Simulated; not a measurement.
CH4BFGe (`[F][GeH]1[BH][CH2]1`): the same geometry under several functionals.

```yaml
crystal:
  periodic: [false, false, false]
  atoms:
    - {symbol: F, position_ang: [-2.558172, 0.551310, 0.333865]}
    - {symbol: Ge, position_ang: [-0.924173, 0.768154, -0.224975]}
    - {symbol: B, position_ang: [0.637599, 0.315126, 0.870130]}
    - {symbol: C, position_ang: [0.970478, -0.652484, -0.161919]}
    - {symbol: H, position_ang: [-1.089281, 0.721728, -1.755120]}
    - {symbol: H, position_ang: [0.779604, 0.380925, 2.044543]}
    - {symbol: H, position_ang: [0.855721, -0.525514, -1.239743]}
    - {symbol: H, position_ang: [1.420425, -1.616245, 0.077518]}
basis:
  gaussian: {orbitals: def2-TZVPP}
hamiltonian: {xc: {name: r2SCANh}, dispersion: d4}
output: {orbitals: {seedname: orbitals}}
```

```sh
$ dft run in.yaml --threads 2 --pin off --events-out ev --progress --plain --max-ram 4352MiB
```

Output, abridged:

```
Functional definition: r2SCANh
1118 factors; their error is unknown
mean field evaluation 1: about -61000.7460 eV, gradient 6.9e1 eV
mean field evaluation 2: about -60968.2511 eV, gradient 1.2e2 eV
mean field evaluation 4: about -61011.1590 eV, gradient 1.7e1 eV
mean field evaluation 8: about -61011.7026 eV, gradient 2.7e-1 eV
mean field evaluation 16: about -61011.8009 eV, gradient 4.2e-4 eV
mean field -61011.80088666 eV, -2242.1423273008 hartree, gradient 3.7e-5 eV, S^2 0.000000; 0 other end points of the search recorded, 0 dependent functions left out
reference -61011.80089692 eV, -2242.1423276780 hartree; 28, 28 occupied and 169, 169 virtual orbitals, 1118 factors
Total energy: -61011.83637061 eV, -2242.1436313117 hartree
```

Run time 4.8 s (2 threads of an Arm Neoverse V2 on a shared host); peak host memory 0.45 GiB.

Changing it to `hamiltonian: {xc: {name: BLYP}, dispersion: d4}` (abridged; 2.5 s):

```
Functional definition: BLYP
mean field evaluation 16: about -61015.2839 eV, gradient 6.4e-4 eV
mean field -61015.28394426 eV, -2242.2703273068 hartree, gradient 2.2e-5 eV, S^2 0.000000
Total energy: -61015.60297391 eV, -2242.2820514301 hartree
```

The same input with `hamiltonian: {xc: {name: r2SCAN0}, dispersion: d4}` (abridged; 4.7 s):

```
Functional definition: r2SCAN0
mean field evaluation 16: about -61011.1329 eV, gradient 1.5e-4 eV
mean field -61011.13291800 eV, -2242.1177799053 hartree, gradient 1.0e-5 eV, S^2 0.000000
Total energy: -61011.17238379 eV, -2242.1192302461 hartree
```

With the line `hamiltonian: {xc: pbe, dispersion: d4}` and forces (abridged; 2.5 s):

```
Functional definition: PBE
mean field evaluation 16: about -61001.0167 eV, gradient 6.9e-3 eV
mean field -61001.01671497 eV, -2241.7460163008 hartree, gradient 3.7e-5 eV, S^2 0.000000
Total energy: -61001.16075833 eV, -2241.7513097969 hartree
Atom 0 force    -0.643017    -0.101940     0.220818 eV/Å
Atom 1 force     0.407103     0.309157    -0.073601 eV/Å
Atom 2 force     0.053451     0.055008     0.149238 eV/Å
Atom 3 force     0.104017    -0.026370    -0.018761 eV/Å
Atom 4 force    -0.008568    -0.040653    -0.223811 eV/Å
Atom 5 force     0.006211     0.022413     0.133336 eV/Å
Atom 6 force    -0.025691    -0.013380    -0.229066 eV/Å
Atom 7 force     0.106495    -0.204236     0.041846 eV/Å
Dipole moment:     0.187412     0.034889    -0.284232 e Å
```

With the line `hamiltonian: {xc: {name: wB97M-V}}` and forces (abridged; 12 s):

```
Functional definition: wB97M-V
mean field evaluation 16: about -61009.8768 eV, gradient 1.3e-4 eV
mean field -61009.87676790 eV, -2242.0716172406 hartree, gradient 7.3e-5 eV, S^2 0.000000
Total energy: -61009.87681384 eV, -2242.0716189288 hartree
Atom 0 force    -0.059314    -0.015276     0.005171 eV/Å
Atom 1 force     0.112282    -0.023612    -0.157986 eV/Å
Atom 2 force     0.059936    -0.049660     0.076782 eV/Å
Atom 3 force    -0.067731    -0.031172     0.021999 eV/Å
Atom 4 force     0.000964     0.012612     0.138859 eV/Å
Atom 5 force    -0.020781    -0.014301    -0.159650 eV/Å
Atom 6 force    -0.004906     0.002671     0.097882 eV/Å
Atom 7 force    -0.020449     0.118738    -0.023057 eV/Å
Dipole moment:     0.181658     0.072356    -0.302238 e Å
```

The same input with `hamiltonian: {xc: {name: wB97X-V}}` (abridged; 8 s):

```
Functional definition: wB97X-V
mean field evaluation 16: about -61008.0386 eV, gradient 1.0e-4 eV
mean field -61008.03855009 eV, -2242.0040639819 hartree, gradient 5.9e-5 eV, S^2 0.000000
Total energy: -61008.03854820 eV, -2242.0040639127 hartree
```
